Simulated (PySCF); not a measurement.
trans-Sn(NCMe)2Cl4, C₄H₆Cl₄N₂Sn.
Cartesian coordinates in Å at the PBE0-D3(BJ)/def2-SVP level; atoms count from 1:
```
atom  x, y, z in Å
Sn1    0.0844    0.0145    0.0036
N2     0.0790   -0.0099    2.3206
C3     0.0222   -0.0146    3.4696
C4    -0.0514   -0.0206    4.9129
H5     0.4452    0.8751    5.3125
H6     0.4455   -0.9190    5.3055
H7    -1.1049   -0.0219    5.2273
N8     0.0570    0.0269   -2.3134
C9     0.0008    0.0162   -3.4624
C10   -0.0695    0.0016   -4.9059
H11   -0.7036   -0.8337   -5.2356
H12    0.9395   -0.1207   -5.3245
H13   -0.5000    0.9474   -5.2645
Cl14   2.4697    0.0282   -0.0143
Cl15  -2.3041    0.0016    0.0143
Cl16   0.0682    2.4009    0.0329
Cl17   0.0934   -2.3726   -0.0184
```

Level of theory: PySCF 2.14.0, PBE0-D3(BJ)/def2-SVP geometry optimisation, gas phase, def2 core potentials past Kr.

(1) Which atoms are bound to Sn1, and at what distances?

(2) List the angles at Sn1.

(3) What is the shape at Sn1?

(4) What are the other bond lengths?

(5) Give some angles away from the centre.

Results:

(1) 6 atoms: N2 2.317 Å, N8 2.317 Å, Cl14 2.385 Å, Cl16 2.387 Å, Cl17 2.387 Å, Cl15 2.389 Å. The nearest atom not counted as bound is C3, at 3.47 Å (others tie with it).

(2) 
```
        angle  degrees  distance of the outer atoms (Å)
Cl14–Sn1–Cl15    179.8                             4.77
Cl16–Sn1–Cl17    179.8                             4.77
    N2–Sn1–N8    179.1                             4.63
  N2–Sn1–Cl14     90.6                             3.34
  N8–Sn1–Cl16     90.4                             3.34
  N8–Sn1–Cl14     90.2                             3.33
Cl14–Sn1–Cl17     90.1                             3.38
Cl14–Sn1–Cl16     90.1                             3.38
  N2–Sn1–Cl17     89.9                             3.32
Cl15–Sn1–Cl16     89.9                             3.37
Cl15–Sn1–Cl17     89.9                             3.37
  N2–Sn1–Cl16     89.9                             3.32
  N8–Sn1–Cl17     89.8                             3.32
  N2–Sn1–Cl15     89.6                             3.32
  N8–Sn1–Cl15     89.6                             3.32
```

(3) Octahedral: the three widest angles are 179.8°, 179.8° and 179.1°, the others run from 89.6° to 90.6°.

(4) N2–C3, N8–C9 1.150 Å; C3–C4, C9–C10 1.445 Å. (A selection.)

(5) Sn1–N2–C3 177.3°, N2–C3–C4 179.9°.

Point group: near C2h, missed by 0.39 Å at most; the miss may be what the optimiser left on a soft mode. Charge 0, singlet. Whether it is a minimum is left open (no frequencies).

Time and hardware: the PBE0-D3(BJ)/def2-SVP geometry optimisation behind this (17 atoms in its input) needed 5.4 min of wall time on one thread of Arm Neoverse V2, with a peak memory of 1.2 GiB. The host was shared with other jobs.
